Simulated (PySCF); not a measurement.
## Computed structure and properties of Ra(CN)2

System: Ra(CN)2 (singlet); start: template (C2v). Method: PySCF 2.14.0, RKS PBE0, Ra CRENBL with ECP78, C def2-SVP, N def2-SVP; non-relativistic Hamiltonian with scalar-relativistic core potentials where named; density fitting; no spin-orbit coupling.

Input of the relaxation:

```python
mol = gto.M(atom='''
Ra    -0.00000     0.00000    -0.26228
C      2.55800    -0.00000     0.88252
N      3.62600    -0.00000     1.36042
C     -2.55800     0.00000     0.88252
N     -3.62600     0.00000     1.36042''',
    basis={'Ra': 'CRENBL', 'C': 'def2-SVP', 'N': 'def2-SVP'},
    ecp={'Ra': 'CRENBL'},
    charge=0, spin=0)
mf = dft.RKS(mol, xc='PBE0')
mf.grids.atom_grid = (50, 194)
mf = mf.density_fit()  # fitting sets: Ra AutoAux, C def2-universal-JKFIT, N def2-universal-JKFIT
mf.conv_tol = 1e-08; mf.max_cycle = 55
mf.kernel(dm0)  # dm0: converged density of the start geometry
# quasi-Newton relaxation in Cartesian coordinates to a largest gradient under 0.00045 Eh/bohr, steps kept in the point group
```

Run from Python with OMP_NUM_THREADS=2; the lines above give its settings. Where DIIS fails, smearing, a level shift and second-order steps follow.
It took 16 s on 2 threads of Arm Neoverse V1, with other jobs on the host, from the converged density of the start.

Course of the relaxation:

```tsv
step	energy above end (eV)	largest force component within the symmetry (eV/Å)
0	0.0514	0.166
1	0.0378	0.304
2	0.0123	0.453
3	0.0050	0.214
4	0.0011	0.180
5	0.0000	0.014
6	0.0000	0.006
```

Relaxed geometry (C2v):

```xyz
5

Ra    0.0000    0.0000   -0.4464
C     2.3546    0.0000    0.9393
N     3.4303    0.0000    1.3958
C    -2.3546    0.0000    0.9393
N    -3.4303    0.0000    1.3958
```

```csv
contact,Å
Ra1–C2 (CN),2.732
Ra1–C4 (CN),2.732
```

On the finer grid (75, 302):

```json
{
  "HOMO": "-7.82 eV",
  "LUMO": "-2.37 eV",
  "Dipole about the centre of mass": "10.25 D",
  "Set of Mulliken populations of Ra1 outside the core potential": "s 2.16, p 6.08, d 0.42",
  "D3(BJ) dispersion energy (not in the energies)": "-0.090 eV"
}
```

```csv
atom,Mulliken (e),Löwdin (e),spin (e)
Ra1,1.34,1.00,0.00
C2,-0.49,-0.40,0.00
N3,-0.18,-0.10,0.00
C4,-0.49,-0.40,0.00
N5,-0.18,-0.10,0.00
```

On the grid (50, 194), as all that follows. Harmonic modes: a minimum within the noise of the softest modes; lowest 37 cm⁻¹ (negative: unstable), highest 2265 cm⁻¹, zero-point energy 0.346 eV.

Taking off one CN (charge -1, singlet; the rest: singlet) in vacuum, both parts rigid, costs 6.61 eV; the small basis without counterpoise inflates it. Most of it is the attraction of opposite charges; other ways to part are cheaper, and one spin state was tried for the rest.

Rigid scan of CN along the line from its metal:

```csv
distance to C2 (Å),energy (eV)
2.43,0.401
2.53,0.160
2.63,0.036
2.73,0.000
2.83,0.029
2.93,0.106
3.13,0.349
3.43,0.814
3.83,1.446
4.33,2.127
```

One start shape was tried, so this needn't be the lowest isomer.
